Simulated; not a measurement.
A geometry optimisation was started from the structure below. NbF5 (intended: SMILES [F][Nb]([F])([F])([F])[F]), positions of Nb1 and F5 exchanged.

```xyz
6

Nb    -0.9283    -1.5235     0.0034
F      1.4840    -0.9038    -0.5345
F     -0.3476     0.2109     1.7713
F     -1.1385     0.6900    -1.2365
F      0.0009     0.0001     0.0004
F      0.9295     1.5261    -0.0041
```
Charge 0, spin multiplicity 1.

### Question
Describe the outcome of relaxing it with PBE/def2-TZVP with def2 ECPs, restricted.

### Answer
After 24 energy evaluations the energy has fallen by 2152.6 kJ/mol and the intended bonds are there. Against the start: Newly counted as bonds: Nb1–F6 (3.57 → 1.85 Å). The end point (D3h): minimum.

Final geometry:
```xyz
6

Nb     0.0002    -0.0004    -0.0003
F      0.8089    -1.4490    -0.8243
F     -1.1668    -0.2737     1.4125
F     -1.4416    -0.1124    -1.2107
F      1.4391     0.1167     1.2133
F      0.3603     1.7185    -0.5905
```

Bonds are judged by distance (1.2 times the sum of covalent radii, 1.32 for bridging hydrogen, 1.5 where pieces are held stiffly; atoms across a flat four-ring of two O, N, S or halogen bridges, and doubly bridged s-block atoms, are not joined).
